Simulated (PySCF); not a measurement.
The aim was a calculation of F₂, charge +1, doublet, geometry from GFN2-xTB (a state made from the parent by changing its charge; the spin is typed, not shown lowest) with B3LYP/cc-pVDZ, IEF-PCM(water) in PySCF.

Input for PySCF:
```python
from pyscf import gto, scf, dft, solvent

mol = gto.M(
    atom='''
F    -0.000000   -0.000000   -0.646773
F     0.000000    0.000000    0.646773
''',
    basis='cc-pvdz',
    charge=1,
    spin=1,
    verbose=4,
)

mf = dft.UKS(mol)
mf.xc = 'b3lyp'
mf = mf.PCM()
mf.with_solvent.method = 'IEF-PCM'
mf.with_solvent.eps = 'water'
mf.kernel()
```

The log (banner, timings and long lists left out):

```
level_shift factor = 0
DIIS = <class 'pyscf.scf.diis.CDIIS'>
diis_start_cycle = 1
diis_space = 8
diis_damp = 0
SCF conv_tol = 1e-09
SCF conv_tol_grad = None
SCF max_cycles = 50
direct_scf = True
direct_scf_tol = 1e-13
number electrons alpha = 9  beta = 8
XC library pyscf.dft.libxc version 7.1.2
    S. Lehtola, C. Steigemann, M. J. T. Oliveira, and M. A. L. Marques,  SoftwareX 7, 1–5 (2018)
XC functionals = b3lyp
    P. J. Stephens, F. J. Devlin, C. F. Chabalowski, and M. J. Frisch,  J. Phys. Chem. 98, 11623 (1994)
radial grids:
    Treutler-Ahlrichs [JCP 102, 346 (1995); DOI:10.1063/1.469408] (M4) radial grids

becke partition: Becke, JCP 88, 2547 (1988); DOI:10.1063/1.454033
pruning grids: <function nwchem_prune>
grids dens level: 3
symmetrized grids: False
atomic radii adjust function: <function treutler_atomic_radii_adjust>
small_rho_cutoff = 0
******** <class 'pyscf.solvent.pcm.PCM'> (In testing) ********

WARN: PCM is an experimental feature. It is still in testing.
Features and APIs may be changed in the future.

lebedev_order = 29 (302 grids per sphere)
eps = water
frozen = False
Set gradient conv threshold to 3.16228e-05
tot grids = 28528
Traceback (most recent call last):
  File "input.py", line 19, in <module>
  File "<string>", line 2, in kernel
  File "site-packages/pyscf/scf/hf.py", line 2099, in scf
  File "site-packages/pyscf/scf/hf.py", line 132, in kernel
  File "site-packages/pyscf/solvent/_attach_solvent.py", line 88, in get_veff
  File "site-packages/pyscf/solvent/ddcosmo.py", line 764, in kernel
  File "site-packages/pyscf/solvent/pcm.py", line 470, in _get_vind
  File "site-packages/pyscf/solvent/pcm.py", line 433, in build
TypeError: unsupported operand type(s) for -: 'str' and 'float'
```

Problem. Diagnose this run.

Solution. Eps was given the solvent's name. The program stops before any SCF cycle: `TypeError: unsupported operand type(s) for -: 'str' and 'float'`. Mend: 78.3553.
```diff
 mf.with_solvent.method = 'IEF-PCM'
-mf.with_solvent.eps = 'water'
+mf.with_solvent.eps = 78.3553
 mf.kernel()
```
The mended run converges to -199.07306 Eh.
